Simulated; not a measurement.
Reaction (substitution at a C–Si bond): `C[SiH]([AlH2])O[SiH3]` + `C#C[SiH](O)F` → `C#C[SiH](F)OC` + `[AlH2][SiH2]O[SiH3]`

Calculated with an electronic-structure code (gas phase, PBE0-D4/def2-TZVP geometries, no zero-point term in ΔE). CBS: MP2 limit from def2 TZ/QZ plus the TZ coupled-cluster correction, frozen cores. DFT in def2-TZVPP. One conformer a species, not always the lowest.

| level | ΔE (kcal/mol) |
| --- | --- |
| ωB97M-V | 23.3 |
| CCSD/def2-TZVPP | 22.5 |
| MP2/def2-QZVPP | 25.0 |
| HF/CBS(def2) | 19.2 |

(1) What does CCSD(T)/CBS give? (An estimate is asked.)

Largest T1 diagnostic among the species: 0.013.

## Answers

(1) The calculation gave: +23.7 kcal/mol. The listed levels differ from it by -0.4, -1.2, 1.3, -4.5 kcal/mol.

In def2-TZVPP, CCSD(T) changes the Hartree–Fock value by +3.6 kcal/mol (the triples alone add +0.4 kcal/mol) and MP2 changes it by +5.2 kcal/mol.

CCSD(T)/CBS has its own doubt, a few kJ/mol and more with outer-core shells, so smaller differences from it don't rank the levels.

Wall-clock times of runs on species here (8 to 14 atoms): PBE0-D4/def2-TZVPP single point (4 runs), 2.8 to 4.1 s each; CCSD(T)/def2-TZVPP single point (4 runs), 80 s to 13 min each. They ran on 2 to 4 threads of Arm Neoverse V1 or Arm Neoverse V2. The hosts were shared, so the times are rough. The program was a development build.
